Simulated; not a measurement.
The numbers below are computed, except where a source is named.
Species: Rf+. Configuration: [Rn] 5f14 7s2 7p1 (not the ground configuration). Level of theory: Dirac Kohn-Sham, exchange-only PBE, spin-unpolarised, spherical densities, finite nucleus; open shells are shared between the two j in proportion to 2j + 1; Fermi nuclear charge, rms radius 5.95 fm (estimated from 0.836 A^(1/3) + 0.57 fm) (a radial shooting solver on a logarithmic mesh with Libxc functionals).

Normalised radial functions P(r) = r R(r) (large component), r in bohr:

r           7s1/2
0.001785   0.0480
0.002931   0.0554
0.004775   0.0548
0.007779   0.0373
0.01267   -0.0051
0.02065   -0.0618
0.0339    -0.0764
0.05523    0.0194
0.08997    0.1140
0.1466    -0.0489
0.2407    -0.1179
0.3921     0.2047
0.6387    -0.0753
1.041     -0.3012
1.709      0.3525
2.784      0.6749
4.535      0.3107
7.387      0.0389
12.13      0.0007

7s1/2: eigenvalue -13.342 eV, 6 radial nodes at r = 0.0121, 0.0515, 0.133, 0.289, 0.598, 1.36 bohr, <r> = 2.96 bohr, 90 % of the charge inside 4.28 bohr.

Run time: the calculation behind this took 0.23 s on one thread (processor not recorded).
